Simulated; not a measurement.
Reactions of CH8AsNSi (`CN[SiH2][AsH2]`).

Gas-phase electronic energies from the program, PBE0-D4/def2-TZVP geometries. CCSD(T)/CBS is the MP2 limit (def2-TZVPP, def2-QZVPP) plus CCSD(T) − MP2 in def2-TZVPP, frozen cores. This one scheme is used for every species. Functionals use def2-TZVPP. B3LYP here is the variant with VWN-RPA as its local correlation; programs differ in this. For As, Ge outer-core shells are correlated without core-valence functions, which leaves a few kJ/mol of doubt a bond. Scalar relativity is left out up to krypton. Each species was taken in one conformer, which may not be the lowest.

| reaction | HF/CBS(def2) (kcal/mol) | B3LYP-D4 (kcal/mol) | CCSD(T)/CBS(def2) (kcal/mol) |
| --- | --- | --- | --- |
| `CN[SiH2][AsH2]` + `C=[CH][GeH2][Cl]` → `C=C[SiH2][AsH2]` + `C[NH][GeH2][Cl]` | 4.6 | 4.1 | 4.4 |
| `CN[SiH2][AsH2]` + `N[SiH2]BF` → `CN[SiH2][SiH2]N` + `FB[AsH2]` | 0.7 | -1.2 | -1.0 |
| `CN[SiH2][AsH2]` + CH₄ → `C[SiH2][AsH2]` + CH₃NH₂ | 13.4 | 13.5 | 12.6 |
| `CN[SiH2][AsH2]` + `C=CCC[SiH3]` → `[SiH3]CC[AsH2]` + `C=C[SiH2]NC` | 6.3 | 7.1 | 6.9 |
| `CN[SiH2][AsH2]` + `C[SiH2][SiH2]S` → `C[SiH2][SiH2][AsH2]` + `CN[SiH2]S` | -2.9 | -2.8 | -3.1 |
| `CN[SiH2][AsH2]` + `[CH3][AlH][Cl]` → `[SiH3][AsH2]` + `C[NH][Al]([CH3])[Cl]` | -11.5 | -12.6 | -12.5 |
| `CN[SiH2][AsH2]` + `CCCO` → `O[SiH2][AsH2]` + `CCCNC` | -13.5 | -13.6 | -14.4 |
| `CN[SiH2][AsH2]` + CH₃SH → `CS[AsH2]` + `CN[SiH3]` | 1.8 | 2.6 | 4.0 |

Largest T1 diagnostic: 0.013, for `FB[AsH2]`.

Wall-clock times of runs on species here (5 to 16 atoms): PBE0-D4/def2-TZVPP single point (25 runs), 0.25 to 12 s each on 2 to 4 threads, plus one NVIDIA H100 GPU for one of the runs; PBE0-D4/def2-TZVP vibrational analysis (20 runs), 1.7 s to 3.3 min each on 2 to 4 threads. They ran on various AMD EPYC, Arm Neoverse and Intel Xeon processors (where recorded). Some hosts and some GPUs were shared, and the program was a development build.
